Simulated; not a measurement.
`[CH3][Zn][CH2]F` and `[CH3][Zn][CH2]S` differ in one atom or group.

PBE0-D4/def2-TZVP geometries, multiplicity 1. Each molecule was computed in one conformer, which needn't be the lowest.

Scalar relativity is left out up to krypton.

```csv
property,`[CH3][Zn][CH2]F`
size of the dipole moment (B3LYP/def2-TZVPP) / D,1.87
HOMO–LUMO gap (PBE0/def2-TZVPP) / eV,6.71
HOMO–LUMO gap (B3LYP/def2-TZVPP) / eV,6.21
LUMO energy (PBE0/def2-TZVPP) / eV,-0.38
HOMO energy (PBE0/def2-TZVPP) / eV,-7.09
HOMO energy (ωB97M-V/def2-TZVPP) / eV,-9.32
```

Task: What does the change do to each property? (Estimate.)

Result: Computed: 
```tsv
property	`[CH3][Zn][CH2]S`	shift
size of the dipole moment (B3LYP/def2-TZVPP) / D	1.71	-0.16
HOMO–LUMO gap (PBE0/def2-TZVPP) / eV	5.97	-0.74
HOMO–LUMO gap (B3LYP/def2-TZVPP) / eV	5.48	-0.73
LUMO energy (PBE0/def2-TZVPP) / eV	-0.29	0.09
HOMO energy (PBE0/def2-TZVPP) / eV	-6.26	0.83
HOMO energy (ωB97M-V/def2-TZVPP) / eV	-8.43	0.89
```

With PBE0 the HOMO rises by 0.83 eV and the LUMO rises by 0.09 eV, so the gap narrows by about 0.74 eV. PBE moves the HOMO by 0.72 eV and ωB97M-V by 0.89 eV. Dipoles are sizes alone; their direction can turn.

B3LYP here is the variant with VWN-RPA as its local correlation; programs differ in this.

Positive LUMOs are unbound, so they and the gaps depend on the basis.

Wall-clock times of runs on species here (9 to 10 atoms): PBE0-D4/def2-TZVPP single point (2 runs), 1.7 to 3.2 s each; wB97M-V/def2-TZVPP single point (2 runs), 6.5 to 13 s each; PBE0-D4/def2-TZVP relaxation (2 runs), 12 to 22 s each. They ran on 4 threads of AMD EPYC 7B13 or Intel Xeon 6975P-C. The hosts were shared with other jobs. The program was a development build.
